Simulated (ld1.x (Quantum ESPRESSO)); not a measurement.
**cobalt (Co): excitation energies, all-electron against PAW**

Co (Z = 27), PAW, made with ld1.x (Quantum ESPRESSO) 7.5 (LDA (PZ), scalar-relativistic). Core [Ne] 3s2, reference 3p6 3d7 4s1 4p1. Waves: 4s (bound): rcut 2.25, rcutus 2.35 bohr; 4s channel at 2 Ry: rcut 2.25, rcutus 2.35 bohr; 3p (bound): rcut 1.40, rcutus 1.65 bohr; 4p (bound): rcut 1.40, rcutus 1.65 bohr; 3d (bound): rcut 0.75, rcutus 1.00 bohr; 3d channel at -0.35 Ry: rcut 0.75, rcutus 1.00 bohr. Local part: all-electron potential smoothed inside 1.00 bohr (lloc = -1). Core correction: a·sin(br)/r model core inside 0.75 bohr. Augmentation charge: PSQ, inside the norm-conserving radii.

Energies are relative to the spin-unpolarised reference configuration 3p6 3d7 4s1 4p1; without spin polarisation the order of configurations can differ from experiment. Spin-polarised rows fill each open shell by Hund’s rule, majority spin first.

Its overlap operator is not positive definite in a basis up to 400 Ry (lowest eigenvalue p -2.77), so the file is unfit for use: the generalised eigenproblem breaks down once the basis is large enough, and its test numbers describe a broken file.

```json
{"valence configuration": "3p6 3d7 4s2 4p0", "charge": "0", "ΔE all-electron (eV)": "-4.429", "error AE − PS (meV)": "-0.4"}
{"valence configuration": "3p6 3d7 4s1 4p0", "charge": "+1", "ΔE all-electron (eV)": "4.867", "error AE − PS (meV)": "-0.2"}
{"valence configuration": "3p6 3d7 4s0 4p0", "charge": "+2", "ΔE all-electron (eV)": "21.952", "error AE − PS (meV)": "-3.4"}
{"valence configuration": "3p6 3d5 4s0 4p0", "charge": "+4", "ΔE all-electron (eV)": "113.792", "error AE − PS (meV)": "-1325"}
{"valence configuration": "3p6 3d7.5 4s1.5 4p0", "charge": "0", "ΔE all-electron (eV)": "-5.409", "error AE − PS (meV)": "+0.9"}
{"valence configuration": "3p6 3d6 4s0 4p0", "charge": "+3", "ΔE all-electron (eV)": "58.140", "error AE − PS (meV)": "-203"}
{"valence configuration": "3p6 3d6 4s2 4p0", "charge": "+1", "ΔE all-electron (eV)": "11.031", "error AE − PS (meV)": "-4.9"}
{"valence configuration": "3p6 3d7 4s1 4p1 (spin-polarised)", "charge": "0", "ΔE all-electron (eV)": "-2.992", "error AE − PS (meV)": "-4.0"}
{"valence configuration": "3p6 3d7 4s2 4p0 (spin-polarised)", "charge": "0", "ΔE all-electron (eV)": "-6.412", "error AE − PS (meV)": "-2.1"}
```

Levels in the configuration 3p6 3d6 4s2 4p0:

```json
{"level": "3p", "all-electron (eV)": "-80.947", "pseudo (eV)": "-80.791"}
{"level": "3d", "all-electron (eV)": "-23.082", "pseudo (eV)": "-22.947"}
{"level": "4s", "all-electron (eV)": "-14.796", "pseudo (eV)": "-14.766"}
```

These tests converged, but a pseudo level misses the all-electron one widely, so the file describes the atom poorly there or has found another state: 3p6 3d5 4s0 4p0: empty 4s by 9.0 eV (a node warning on the way).

The ghost test of this file was not conclusive.

Cost: the calculation behind this took 2.3 s of wall time on one thread (processor not recorded).
